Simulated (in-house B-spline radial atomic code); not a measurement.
**Binding energies in Fm VIII (Fm7+)**

NIST's tabulated ground configuration is [Rn] 5f7; each binding energy is the energy of the ion with one electron taken from that subshell, relaxed, less that of the parent. All numbers are computed (Dirac-Hartree-Fock, average of configuration; Fermi nucleus of rms radius 5.88517 fm) with an all-electron radial atomic-structure program (B-spline basis), not measured. Energies include first-order Breit, QED and recoil terms.

```json
{"subshell": "2s", "X-ray name": "L1", "binding energy (eV)": "27708.5", "-ε (eV)": "27918.3", "relaxation (eV)": "65.3"}
{"subshell": "2p1/2", "X-ray name": "L2", "binding energy (eV)": "26764.7", "-ε (eV)": "26983.1", "relaxation (eV)": "71.8"}
{"subshell": "2p3/2", "X-ray name": "L3", "binding energy (eV)": "20990.6", "-ε (eV)": "21131.7", "relaxation (eV)": "63.8"}
{"subshell": "3s", "X-ray name": "M1", "binding energy (eV)": "7340.9", "-ε (eV)": "7408.7", "relaxation (eV)": "36.4"}
{"subshell": "3p1/2", "X-ray name": "M2", "binding energy (eV)": "6911.1", "-ε (eV)": "6980.4", "relaxation (eV)": "38.3"}
{"subshell": "3d3/2", "X-ray name": "M4", "binding energy (eV)": "4880.3", "-ε (eV)": "4929.7", "relaxation (eV)": "37.9"}
{"subshell": "3d5/2", "X-ray name": "M5", "binding energy (eV)": "4620.1", "-ε (eV)": "4664.6", "relaxation (eV)": "36.6"}
{"subshell": "4s", "X-ray name": "N1", "binding energy (eV)": "2084", "-ε (eV)": "2108.6", "relaxation (eV)": "16.6"}
{"subshell": "4p1/2", "X-ray name": "N2", "binding energy (eV)": "1884.5", "-ε (eV)": "1908.9", "relaxation (eV)": "16.9"}
{"subshell": "4p3/2", "X-ray name": "N3", "binding energy (eV)": "1509.3", "-ε (eV)": "1527.2", "relaxation (eV)": "14.6"}
{"subshell": "4d3/2", "X-ray name": "N4", "binding energy (eV)": "1196.3", "-ε (eV)": "1213.3", "relaxation (eV)": "15.1"}
{"subshell": "4d5/2", "X-ray name": "N5", "binding energy (eV)": "1129.7", "-ε (eV)": "1145.2", "relaxation (eV)": "14.4"}
{"subshell": "5s", "X-ray name": "O1", "binding energy (eV)": "579.8", "-ε (eV)": "587.9", "relaxation (eV)": "6.1"}
{"subshell": "5p1/2", "X-ray name": "O2", "binding energy (eV)": "495.3", "-ε (eV)": "502.9", "relaxation (eV)": "5.8"}
{"subshell": "5p3/2", "X-ray name": "O3", "binding energy (eV)": "398.5", "-ε (eV)": "403.8", "relaxation (eV)": "4.7"}
{"subshell": "5d3/2", "X-ray name": "O4", "binding energy (eV)": "271.4", "-ε (eV)": "275.7", "relaxation (eV)": "4.1"}
{"subshell": "5d5/2", "X-ray name": "O5", "binding energy (eV)": "256.5", "-ε (eV)": "260.4", "relaxation (eV)": "3.8"}
{"subshell": "6s", "X-ray name": "P1", "binding energy (eV)": "169.6", "-ε (eV)": "171.0", "relaxation (eV)": "1.0"}
{"subshell": "6p1/2", "X-ray name": "P2", "binding energy (eV)": "138.6", "-ε (eV)": "139.9", "relaxation (eV)": "0.9"}
{"subshell": "6p3/2", "X-ray name": "P3", "binding energy (eV)": "117.4", "-ε (eV)": "118.1", "relaxation (eV)": "0.6"}
{"subshell": "5f", "X-ray name": "-", "binding energy (eV)": "116.2", "-ε (eV)": "118.4", "relaxation (eV)": "2.4"}
```

Relaxation = -ε minus the binding energy without Breit, QED and recoil terms.

Emission lines follow as differences of binding energies, with λ = 12398.42 eV·Å / E:

```
 line          holes  energy (eV)  wavelength (Å)
L3-M5  2p3/2 → 3d5/2      16370.5         0.75736
L2-M4  2p1/2 → 3d3/2      21884.4         0.56654
L3-M1     2p3/2 → 3s      13649.7         0.90833
L2-N4  2p1/2 → 4d3/2      25568.4         0.48491
```

(1) What does it cost to remove both a 5d3/2 and a 6p3/2 electron?

(2) What does it cost to remove both a 4d3/2 and a 5f electron?

Answers

(1) 406.67 eV, which is 17.92 eV more than the two single binding energies together.

(2) 1337.4 eV, which is 24.91 eV more than the two single binding energies together.

Time and hardware: 39 timed runs behind this needed 1.2 to 1.5 s of wall time each (median 1.2 s), on one thread (processor not recorded).
